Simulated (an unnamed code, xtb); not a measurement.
Bond length: GFN2-xTB against PBE0 for 8 species with C–H bonds (Å; each level at its own relaxed geometries; xtb for GFN2-xTB; the unnamed code for the rest; where no basis is named, def2-TZVP; DFT functionals carry a dispersion term only where D3 is named).

| species | quantity | GFN2-xTB | PBE | PBE0 | GFN2-xTB − PBE0 |
|---|---|---|---|---|---|
| CH2F2Si, C=[Si](F)F (C2v), singlet | mean C–H bond | 1.074 | 1.088 | 1.081 | -0.008 |
| C2H10OSi2 (SMILES COC[SiH2][SiH3]), singlet | mean C–H bond | 1.096 | 1.106 | 1.098 | -0.002 |
| C2H10Si2 (SMILES CC[SiH2][SiH3]), singlet | mean C–H bond | 1.090 | 1.101 | 1.094 | -0.004 |
| CH7NSi (SMILES NC[SiH3]), singlet | mean C–H bond | 1.098 | 1.106 | 1.099 | -0.001 |
| C2H7ClSi (SMILES C[C@@H]([SiH3])Cl), singlet | mean C–H bond | 1.089 | 1.100 | 1.093 | -0.003 |
| C2H4OSi (SMILES OC1=C[SiH2]1), singlet | mean C–H bond | 1.074 | 1.089 | 1.081 | -0.008 |
| C3H10Si (SMILES CC[SiH2]C), singlet | mean C–H bond | 1.088 | 1.101 | 1.094 | -0.005 |
| CH4Cl2Si (SMILES [SiH3]C(Cl)Cl), singlet | mean C–H bond | 1.089 | 1.096 | 1.088 | 0.000 |

Over these rows GFN2-xTB lies above PBE0 in 0 and below it in 7. Mean signed difference -0.004 Å (median -0.004), mean absolute 0.004 Å. Range: -0.008 (CH2F2Si, C=[Si](F)F (C2v), singlet) to +0.000 (CH4Cl2Si (SMILES [SiH3]C(Cl)Cl), singlet); nearest: CH4Cl2Si (SMILES [SiH3]C(Cl)Cl), singlet.

PBE0 is itself an approximate functional, so these are differences between two approximations. How the rows were picked: each rests on the lowest structure that PBE0 found for a species, here main-group singlets alone whose bonds of this kind lie within 0.06 Å of each other, and only if it has the bonds drawn (isomer and cluster sets apart). 102 such values of this class stand on points that pass the checks (modes over 15 cm⁻¹, clear bonding, no singlet with degenerate open orbitals and, where defined, T1 under 0.022 for singlets or 0.03 for open shells and <S²> within 0.1 of the pure value); species with a large T1 in CCSD(T) are not taken. For 73 of them GFN2-xTB reaches like points (same bonds, angles within 12°, torsions within 30°, angle sums at three-coordinate atoms within 8°) that pass too; the other 29 are left out, so the spread may be understated. These 8, one a species, are a random draw from those not tabulated elsewhere. Differences are taken before rounding.
